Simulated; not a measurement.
C3H7FGe can be A, `C=[CH][GeH2][CH2]F`, or B, `C/[C]([GeH3])=C\F`.

Gas-phase electronic energies from the program, PBE0-D4/def2-TZVP geometries. CCSD(T)/CBS adds triple-zeta CCSD(T) − MP2 to the extrapolated MP2 energy (def2 sets, frozen cores). DFT in def2-TZVPP. B3LYP here is the variant with VWN-RPA as its local correlation; programs differ in this. For Ge outer-core shells are correlated without core-valence functions, which leaves a few kJ/mol of doubt a bond. Scalar relativity is left out up to krypton. Each species was taken in one conformer, which may not be the lowest.

A:

```xyz
12

C    -1.9637    1.1467    0.2463
C    -0.6627    1.1144   -0.0168
Ge    0.5310   -0.2254    0.7098
C     1.3430   -1.2646   -0.7642
F     2.0564   -0.4136   -1.5986
H    -2.6175    1.9020   -0.1816
H    -2.4372    0.4221    0.9031
H    -0.2403    1.8651   -0.6808
H     1.6675    0.4224    1.5209
H    -0.2763   -1.1859    1.6049
H     2.0298   -2.0254   -0.3828
H     0.5700   -1.7578   -1.3602
```

B:

Z-matrix (Å, degrees):
```
C
C 1 1.496
H 1 1.094 2 110.9
H 1 1.094 2 110.8 3 118.4
H 1 1.091 2 111.8 3 -120.8
Ge 2 1.941 1 119.8 3 -59.2
C 2 1.323 1 123.2 3 120.9
H 6 1.539 2 109.8 1 59.6
H 6 1.539 2 109.8 1 -59.3
H 6 1.537 2 109.5 1 -179.8
F 7 1.343 2 122.7 1 -0.0
H 7 1.084 2 126.0 1 180.0
```

(1) Which is lower in electronic energy at CCSD(T)/CBS, and by how much? (Best estimate.)

(2) Give E(B) − E(A) in kcal/mol with B2PLYP, ωB97M-V, B3LYP-D4, MP2/def2-TZVPP, PBE-D4, CCSD(T)/def2-TZVPP, CCSD/def2-TZVPP. (Best estimate.)

Largest T1 diagnostic: 0.012.

## Answers

(1) Computed: B, by 5.6 kcal/mol.

(2) Computed: B2PLYP -5.8, ωB97M-V -6.4, B3LYP-D4 -6.1, MP2/def2-TZVPP -6.4, PBE-D4 -7.8, CCSD(T)/def2-TZVPP -5.6, CCSD/def2-TZVPP -5.2. None reverses the order clearly.

In def2-TZVPP, CCSD(T) changes the Hartree–Fock value by −1.1 kcal/mol (the triples alone add −0.4 kcal/mol) and MP2 changes it by −1.9 kcal/mol.

Wall times of runs on species here (12 atoms): PBE-D4/def2-TZVPP single point (2 runs), 2.9 to 3.1 s each; PBE0-D4/def2-TZVPP single point (2 runs), 3.7 to 4 s each; B3LYP-D4/def2-TZVPP single point (2 runs), 6 to 6.5 s each; wB97M-V/def2-TZVPP single point (2 runs), 14 to 15 s each; PBE0-D4/def2-TZVP relaxation (2 runs), 83 to 92 s each; CCSD(T)/def2-TZVPP single point (2 runs), 5.8 to 6.5 min each. They ran on 4 threads of Arm Neoverse V1. The hosts were shared, so the times are rough. The program was a development build.
